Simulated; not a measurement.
The gradient vanishes at this geometry of CH4AlN.

```xyz
7

Al     1.2193    -0.2123    -0.0836
N     -0.1064     0.8948     0.0885
C     -0.6957    -0.5026    -0.0098
H      2.7947    -0.3169    -0.1755
H     -0.7076     1.7051     0.1939
H     -1.2052    -0.8672     0.8945
H     -1.2991    -0.7009    -0.9081
```
Charge 0, spin multiplicity 1.

Q: Is this stationary point a minimum or a saddle point for PBE-D3(BJ)/def2-TZVP, restricted? Give the evidence from the Hessian.

A: Minimum. Vibrational wavenumbers (cm⁻¹): 321, 424, 469, 596, 705, 754, 950, 983, 1066, 1131, 1441, 1922 (the lowest ones). The finite-difference Hessian keeps the D3 coordination weights fixed. Another start of this set ends 31.4 kcal/mol lower at this level (C[NH][Al]; Cs).
